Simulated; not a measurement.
In(Cl)(OH)2(OH2) (ClH₄InO₃), SMILES O.[Cl][In]([OH])[OH] (of its parts, which are bonded in the computed structure), neutral, multiplicity 1. Atoms are numbered in the order given.

```xyz
9

In    -0.0186     0.2555     0.0000
Cl     2.1800    -0.5606     0.0000
O     -0.9385     0.8135     1.6928
H     -0.3510     0.9477     2.4437
O     -0.9385     0.8135    -1.6928
H     -0.3510     0.9477    -2.4437
O     -1.7645    -1.2528     0.0000
H     -2.2042    -0.8688    -0.7785
H     -2.2042    -0.8688     0.7785
```
Charge 0, spin multiplicity 1.

Coordinates come from a PBE0-D3(BJ)/def2-SVP optimisation. The structure was generated by enumeration; whether it is a known compound was not checked. The def2 effective core potentials stand for the cores of In; spin–orbit coupling is left out. Other conformers were not sampled.

Two levels are set side by side: PBE-D3(BJ)/def2-SVP and PBE0-D3(BJ)/def2-SVP. Each level has its own optimised geometry; the coordinates shown are those of the second. Differences are taken from unrounded values.

```tsv
quantity	PBE0-D3(BJ)	PBE-D3(BJ)	PBE-D3(BJ) minus PBE0-D3(BJ)
mean bond length (Å)	1.567	1.591	0.024
bond In1–Cl2 (Å)	2.345	2.364	0.018
bond In1–O3 (Å)	2.006	2.038	0.032
bond In1–O5 (Å)	2.006	2.038	0.032
bond In1–O7 (Å)	2.307	2.357	0.050
bond O3–H4 (Å)	0.963	0.976	0.013
bond O5–H6 (Å)	0.963	0.976	0.013
bond O7–H8 (Å)	0.973	0.989	0.016
bond O7–H9 (Å)	0.973	0.989	0.016
```

GGA bonds tend to be longer and softer than those of functionals with exact exchange. Differences between two approximate levels are no errors against the true value.
